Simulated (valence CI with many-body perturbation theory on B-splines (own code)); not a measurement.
## A CI+MBPT run for Cf XCI

Computed by valence CI with perturbative core correlation (CI+MBPT): six valence electrons over a frozen Dirac-Fock core [He], a basis of 9 s, 9 p, 8 d, 6 f, 3 g, 1 h functions for each j, with the one-electron correlation potential Σ1 (screened to all orders), the two-electron term Σ2, the three-electron term Σ3, Breit, model QED; selected single and double excitations, second order for the rest, scaled by the run's own slope (own B-spline code, finite nucleus).

Command, and the settings that its task file holds:

```sh
python run_cv.py task.json out
```

```
atom Cf  Z=98  mass_number=251  rms_radius_fm=5.8435
core [He]
valence 2s2 2p4
avg = 1
basis = M
breit = 1
cap = 60000
capref = 1200
cscale = 1
de = 0.0
dress = 0
eps = 2e-08
extrap = 1
h = 0.27
hh = 1
l2 = 3
lcore = 6
maxit = 60
n2 = 5
natural = 1
nlev = 35
nno = [5, 5, 5, 4, 2, 1]
nroot = 26
nsp = [4, 4, 3, 2, 1, 0]
pt2 = 1
qed = 1
rpa = 1
s1 = 1
s2 = 1
s3 = 1
screen = 1
tol = 2e-05
whole = 1
```

It took 3.9 min on 1 thread of Intel(R) Xeon(R) Processor @ 2.30GHz (shared host).

Log. The first blocks belong to the next ion, which gives the ionisation energy. Fields: 2J, parity (1 odd), roots, reference size, generating configurations, candidates as configurations/state functions, variational space P, stored matrix elements, Davidson steps; e2 is the range of second-order energies in hartree. The first line gives the box (bohr), its intervals, the orbitals and the steps of their self-consistent field. Window is the range of levels sought, series limit the energy at which the first omitted orbital would enter, core excitation an estimate of the first excitation out of the core, left out the lowest levels not solved, and shifts from estimates the range by which levels moved from their first estimate, all in cm⁻¹.

```
rmax 0.9 intervals 52 orbitals 63 references ['2s2 2p4', '2s 2p5', '2p6'] scf 2 t 0.6
2J=3 par=1 roots 2 ref 65 generators 2 cand 6138/25866 P 1603/5991 nnz 5.2e+06 it 5
2J=3 par=1 roots 2 ref 65 generators 2 cand 4571/19940 P 3463/15164 nnz 3.2e+07 it 5
   second order: generators 3 cand 3601/12841 e2 -0.00002 -0.00002
reference levels 544, estimated 344, window 166491048 1/cm; series limit 203905185, core excitation 896505005
2J=4 par=0 roots 9 ref 76 generators 7 cand 25474/214205 P 2449/12000 nnz 9.5e+06 it 5
2J=4 par=0 roots 9 ref 76 generators 9 cand 26518/251331 P 8284/59992 nnz 1.7e+08 it 5
   second order: generators 14 cand 32137/353109 e2 -0.00496 -0.00079
2J=0 par=0 roots 7 ref 30 generators 7 cand 18169/57384 P 4936/11999 nnz 7.2e+06 it 5
2J=0 par=0 roots 7 ref 30 generators 9 cand 22320/83845 P 12255/37384 nnz 6.7e+07 it 5
   second order: generators 13 cand 20561/73489 e2 -0.00006 -0.00001
2J=2 par=0 roots 8 ref 67 generators 6 cand 24170/154642 P 2668/11997 nnz 8.7e+06 it 5
2J=2 par=0 roots 8 ref 67 generators 8 cand 24903/178158 P 9562/60000 nnz 1.7e+08 it 5
   second order: generators 14 cand 29648/237149 e2 -0.00170 -0.00057
2J=4 par=1 roots 9 ref 75 generators 7 cand 29535/273381 P 2391/12000 nnz 9.3e+06 it 5
2J=4 par=1 roots 9 ref 75 generators 10 cand 34517/385226 P 8130/59965 nnz 1.6e+08 it 9
   second order: generators 14 cand 33849/395240 e2 -0.00837 -0.00275
2J=2 par=1 roots 10 ref 72 generators 8 cand 28730/196094 P 2862/11988 nnz 8.7e+06 it 5
2J=2 par=1 roots 10 ref 72 generators 10 cand 29311/219678 P 10234/59986 nnz 1.6e+08 it 5
   second order: generators 16 cand 30760/265548 e2 -0.00420 -0.00094
2J=0 par=1 roots 5 ref 29 generators 6 cand 22216/80813 P 4511/12000 nnz 7.8e+06 it 5
2J=0 par=1 roots 5 ref 29 generators 6 cand 18919/71340 P 11693/37453 nnz 7e+07 it 5
   second order: generators 11 cand 21472/81235 e2 -0.00010 -0.00001
2J=6 par=0 roots 4 ref 53 generators 4 cand 19970/226984 P 2064/11998 nnz 1e+07 it 5
2J=6 par=0 roots 4 ref 53 generators 4 cand 18505/217555 P 6560/59982 nnz 2.2e+08 it 5
   second order: generators 8 cand 25681/379566 e2 -0.00313 -0.00146
2J=6 par=1 roots 5 ref 53 generators 6 cand 25924/351158 P 2301/11998 nnz 9.4e+06 it 5
2J=6 par=1 roots 5 ref 53 generators 8 cand 32377/486245 P 7020/60000 nnz 1.9e+08 it 5
   second order: generators 11 cand 31915/468685 e2 -0.00568 -0.00268
2J=8 par=1 roots 2 ref 29 generators 2 cand 12707/171010 P 2075/11988 nnz 1.1e+07 it 5
2J=8 par=1 roots 2 ref 29 generators 2 cand 11316/161549 P 5827/58898 nnz 3e+08 it 5
   second order: generators 5 cand 16116/263325 e2 -0.00043 -0.00026
2J=8 par=0 roots 1 ref 28 generators 1 cand 7074/99642 P 1718/11986 nnz 1.6e+07 it 5
2J=8 par=0 roots 1 ref 28 generators 1 cand 5936/90167 P 4206/43474 nnz 2.2e+08 it 5
   second order: generators 2 cand 9515/173375 e2 -0.00013 -0.00013
2J=10 par=1 roots 1 ref 12 generators 1 cand 6689/106628 P 1633/11999 nnz 1.6e+07 it 5
2J=10 par=1 roots 1 ref 12 generators 1 cand 5634/97138 P 3981/44340 nnz 2.5e+08 it 5
   second order: generators 1 cand 3286/64797 e2 -0.00010 -0.00010
left out: unestimated 229485148, estimated 178437812, shifts from estimates -475 to 98
operators 0.1
```

The Davidson iterations converged.

The last digits are not significant, and no measured levels were compared; by estimate large intervals hold to a few tenths of a per cent, small ones and those within an open d or f shell to about a per cent. Among the levels kept, up to 1800 cm⁻¹ of a level comes from second order outside the variational space, and about a tenth of that is noise between levels of different J, which matters for small intervals.

```
Valence energy                            : -7732.612 hartree
Ionisation energy                         : 29993 eV (NIST: 30000 ± 300 eV (theoretical))
Reference configurations for the orbitals : 2s2 2p4, 2s 2p5, 2p6
Radial orbitals                           : 63
Box radius                                : 0.9262 bohr
Largest variational space                 : 60000
Lowest levels                             : (2s^2 2p1/2^2 2p3/2^2) J=2 0.0, (2s^2 2p1/2^2 2p3/2^2) J=0 7.0, (2s^2 2p1/2 2p3/2^3) J=1 398.3, (2s^2 2p1/2 2p3/2^3) J=2 399.5, (2s 2p1/2^2 2p3/2^3) J=2 445.8, (2s 2p1/2^2 2p3/2^3) J=1 455.3, (2s^2 2p3/2^4) J=0 802.6, (2s 2p1/2 2p3/2^4) J=0 846.1, (2s 2p1/2 2p3/2^4) J=1 849.3, (2p1/2^2 2p3/2^4) J=0 905.1, (2s^2 2p1/2^2 2p3/2 3s) J=2 1098.8, (2s^2 2p1/2^2 2p3/2 3s) J=1 1099.8, (2s^2 2p1/2^2 2p3/2 3p1/2) J=2 1113.2, (2s^2 2p1/2^2 2p3/2 3p1/2) J=1 1113.2 Ry
```

Levels are named by their leading jj configuration (3d3/2^4 stands for four electrons in 3d with j = 3/2), which in mixed levels can hold well under half, so a name can repeat and another be missing.
